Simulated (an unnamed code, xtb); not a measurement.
Species: C$_{4}$H$_{12}$Zr, net charge 0, singlet state. SMILES: [CH3][Zr]([CH3])([CH3])[CH3]

Atoms: Zr1, C2, H3, H4, H5, C6, H7, H8, H9, C10, H11, H12, H13, C14, H15, H16, H17. Bonds: Zr1-C2, Zr1-C6, Zr1-C10, Zr1-C14, C2-H3, C2-H4, C2-H5, C6-H7, C6-H8, C6-H9, C10-H11, C10-H12, C10-H13, C14-H15, C14-H16, C14-H17.

Optimised bond lengths (Å) and angles (degrees) at several levels: GFN-FF with xtb; GFN2-xTB with xtb; SVWN5/def2-TZVP with the unnamed code; PBE0/def2-TZVP with the unnamed code; wB97X-V/def2-TZVP with the unnamed code. The three DFT optimisations kept the eclipsed methyl groups of their starting geometry, a conformer that need not be a minimum; the GFN-FF structure has staggered methyl groups.

```
coordinate  GFN-FF  GFN2-xTB  SVWN5/def2-TZVP  PBE0/def2-TZVP  wB97X-V/def2-TZVP
----------  ------  --------  ---------------  --------------  -----------------
Zr1-C2       2.236     2.239       (withheld)           2.219              2.224
C2-H3        1.088     1.105       (withheld)           1.097              1.099
C2-Zr1-C6    109.4     109.4            109.5           109.5              109.5
Zr1-C2-H3    110.3     111.6       (withheld)           111.4              111.6
```

Task: Fill in the missing entries.

Result: 
- Zr1-C2, SVWN5/def2-TZVP: 2.193
- C2-H3, SVWN5/def2-TZVP: 1.106
- Zr1-C2-H3, SVWN5/def2-TZVP: 111.0
